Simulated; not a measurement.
Results of a calculation; reference values are marked as such.
All-electron atom: the astatine ion At30+ in [Kr] 4d10 4f9. Level of theory: scalar-relativistic Kohn-Sham, LB94 model potential, spin-polarised, spherical densities, finite nucleus; open shells are filled with parallel spins first (spin-orbit coupling, left out, can overturn this in heavy ions); Fermi nuclear charge, rms radius 5.5391 fm (a radial shooting solver on a logarithmic mesh with Libxc functionals).

Unscreened Slater integrals over Kohn-Sham orbitals (hartree). They are taken over the spin-up orbitals. Empty in this configuration: 5s.

integral,value
"F0(4f,4f)",2.4331
"F2(4f,4f)",1.2722
"F4(4f,4f)",0.82574
"F6(4f,4f)",0.60265
"F0(4f,4d)",2.3630
"F2(4f,4d)",1.1813
"F4(4f,4d)",0.76755
"G1(4f,4d)",1.2753
"G3(4f,4d)",0.85711
"G5(4f,4d)",0.62289
"F0(4f,4p)",2.3915
"F2(4f,4p)",1.2135
"G2(4f,4p)",1.0066
"G4(4f,4p)",0.72475
"F0(4f,5s)",1.6120
"G3(4f,5s)",0.18742
"F0(4d,4d)",2.3320
"F2(4d,4d)",1.1920
"F4(4d,4d)",0.80696
"F0(4d,4p)",2.3563
"F2(4d,4p)",1.2129
"G1(4d,4p)",1.5242
"G3(4d,4p)",0.96827
"F0(4d,5s)",1.6022
"G2(4d,5s)",0.19172
"F0(4p,4p)",2.3862
"F2(4p,4p)",1.2483
"F0(4p,5s)",1.6100
"G1(4p,5s)",0.16147
"F0(5s,5s)",1.3475

Derived for the open shells (J is the average intra-shell exchange parameter used in DFT+U). 4f: F4/F2 = 0.649, F6/F2 = 0.474, J = (286 F2 + 195 F4 + 250 F6)/6435 = 0.1050 hartree.

The run behind this needed 0.22 s of wall time on one thread (processor not recorded).
